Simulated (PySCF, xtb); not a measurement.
C₅H₁₅NO₂Si, SMILES CCO[SiH](OC)N(C)C.

GFN2-xTB run with xtb at its own geometry gives an orbital gap of 6.10 eV and a dipole moment of 1.04 D.

Geometry: r2SCAN-D4/def2-SVP. The values are those of a single conformer.

### Question
What does ωB97X/def2-SVP run with PySCF give? (Estimate from the structure and the level; the computed values follow.)

### Answer
gap 12.54 eV (levels -8.78 and 3.76 eV), dipole 1.12 D.
